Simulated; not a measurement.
Results of a calculation; reference values are marked as such.
Species: La+. Configuration: [Xe] 5d2.

Code: a radial shooting solver on a logarithmic mesh with Libxc functionals. Model: scalar-relativistic Kohn-Sham, exchange-only PBE, spin-polarised, spherical densities, point nucleus; open shells are filled with parallel spins first (spin-orbit coupling, left out, can overturn this in heavy ions).

Energy parts (eV):
total: -231025.66
kinetic: 244461.31
electron-nucleus: -559037.13
Hartree: 88991.90
exchange: -5441.75

Orbitals (lengths in bohr, moments of r in powers of bohr):
orbital	occ.	eigenvalue (eV)	<r^4>
1s down	1	-38756.70	1.917e-06
1s up	1	-38756.70	1.917e-06
2s up	1	-6171.815	0.0003185
2s down	1	-6171.766	0.0003185
2p up	3	-5531.743	0.0002325
2p down	3	-5531.708	0.0002325
3s up	1	-1321.855	0.01308
3s down	1	-1321.835	0.01308
3p up	3	-1117.519	0.01368
3p down	3	-1117.496	0.01368
3d up	5	-823.9942	0.01146
3d down	5	-823.9560	0.01146
4s up	1	-268.9373	0.3390
4s down	1	-268.8635	0.3391
4p up	3	-202.4991	0.4463
4p down	3	-202.4343	0.4463
4d up	5	-106.4060	0.7634
4d down	5	-106.3423	0.7607
5s up	1	-42.0021	11.32
5s down	1	-41.3444	10.91
5p up	3	-25.7470	22.29
5p down	3	-24.7932	21.28
6s up	0	-7.6048	598.2
4f up	0	-7.1995	14.41
5d up	2	-7.0402	206.7
4f down	0	-6.8535	11.14
5d down	0	-5.6488	212.9
6p up	0	-4.9172	1543

The highest occupied level is 5d up at -7.040 eV. The configuration is held as typed, so some empty levels lie below it. Summed over all electrons, <r^2> = 61.83 bohr^2, which gives a Langevin (diamagnetic) susceptibility term of -49 x 10^-6 cm^3/mol. For comparison, the ionisation energy in NIST's Atomic Spectra Database is 11.185 eV (measured). In exact Kohn-Sham theory the highest level is minus the ionisation energy, but local and semilocal functionals leave it too shallow, through self-interaction and a potential that decays too fast; potentials with the right tail come closer.

The run behind this took 0.27 s (wall time) on one thread (processor not recorded).
